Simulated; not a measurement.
`[F][Ga-]1([Cl])[O]C=CC=[O+]1` + NH₃ → `[NH2][Ga]([F])[Cl]` + `O=C/C=C\O` at 700 K and 1 bar (ligand exchange at a Ga–O bond).

Computed with an electronic-structure code on PBE0-D4/def2-TZVP structures; ΔE is electronic, products minus reactants. CBS: MP2 limit from def2 TZ/QZ plus the TZ coupled-cluster correction, frozen cores. This one scheme is used for every species. For Ga outer-core shells are correlated without core-valence functions, which leaves a few kJ/mol of doubt a bond. Scalar relativity is left out up to krypton. One conformer a species, not always the lowest.

```
                       species  CCSD(T)/CBS energy (Eh)  H − E (kJ/mol)  S (J/(mol·K))
`[F][Ga-]1([Cl])[O]C=CC=[O+]1`              -2749.96297           255.4          535.5
                           NH₃                -56.50880           116.9          226.5
          `[NH2][Ga]([F])[Cl]`              -2539.54166           133.9          419.1
                   `O=C/C=C\O`               -266.88308           235.0          375.8
```

H − E and S are ideal-gas, rigid-rotor, harmonic terms from PBE0-D4/def2-TZVP, for one conformer and one mirror image of each species. 1 Eh = 2625.50 kJ/mol, R = 8.31446 J/(mol·K).

Problem. By hand: ΔE, ΔH, ΔS and ΔG.

Solution. ΔE = (-2539.54166) + (-266.88308) − (-2749.96297) − (-56.50880) = 0.04703 Eh = 123.5 kJ/mol. Δ(H − E) = 133.9 + 235.0 − 255.4 − 116.9 = -3.4, so ΔH = 120.1 kJ/mol. ΔS = 419.1 + 375.8 − 535.5 − 226.5 = 32.9 J/(mol·K). ΔG = 120.1 − 700 × (32.9)/1000 = 97.1 kJ/mol.

Problem. By hand: the equilibrium constant, and the temperature at which ΔG would vanish if ΔH and ΔS stayed fixed.

Solution. log₁₀ K = −ΔG/(RT ln 10) = -7.2. ΔG = 0 at ΔH/ΔS = 3650 K, far beyond where these terms or the molecules hold.

ΔH outweighs TΔS. A doubt of 5 kJ/mol in ΔE shifts log₁₀ K by 0.4 here. Other conformers and mirror images would add mixing entropy, several J/(mol·K) or more a flexible species. Modes under 60 cm⁻¹, often nearly free rotors, make the harmonic entropy too high. These are equilibria of isolated gas molecules and say nothing of rates. Largest T1 diagnostic: 0.018 (customary marks: 0.02 for closed shells, 0.045 for open ones).

Wall-clock times of runs on species here (4 to 11 atoms): PBE0-D4/def2-TZVP relaxation (4 runs), 2.4 to 34 s each on 2 threads, plus one NVIDIA H100 GPU for one of the runs; PBE0-D4/def2-TZVP vibrational analysis (4 runs), 7.5 s to 4.3 min each on 2 threads, plus one NVIDIA H100 GPU for one of the runs. The processor was AMD EPYC 7R13 (where recorded). Some hosts and some GPUs were shared, and the program was a development build.
